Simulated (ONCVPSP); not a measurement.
Ac (Z = 89): ONCV pseudisation with PBE, scalar-relativistic reference atom.

actinium, optimised norm-conserving Vanderbilt (ONCV), made with ONCVPSP 4.0.1 (PBE, scalar-relativistic). Core [Xe] 4f14 5d10, reference 6s2 6p6 6d1 7s2. Waves: 6s+7s: rc 2.50 bohr, ncon 4, nbas 8, qcut 4.5 1/bohr, 2 projectors; 6p: rc 3.40 bohr, ncon 3, nbas 8, qcut 5.1 1/bohr, 2 projectors, debl 2.1 Ha; 6d: rc 4.00 bohr, ncon 4, nbas 8, qcut 4.5 1/bohr, 2 projectors, debl 1.1 Ha; f scattering state at 0.03 Ha: rc 4.25 bohr, ncon 4, nbas 7, qcut 2.4 1/bohr, 1 projector. Local part: polynomial inside 2.40 bohr (lpopt 5, dvloc0 2 Ha). Core correction: none.

In the f channel the program set the typed energies aside and used 0.001 Ha.

* Cutoffs needed: 7.6 Ha and 9.1 Ha (the cutoffs (Ha) at which the residual kinetic energy of the hardest occupied pseudo-wave falls to 1 and 0.1 mHa per electron)
* Ghost test: no bound ghost flagged; no localised positive-energy state flagged
* Configuration tests: 1 of 4 tests not solved or not reliable

Cost: the ONCVPSP run behind this needed 4.4 s of wall time on one thread (processor not recorded).
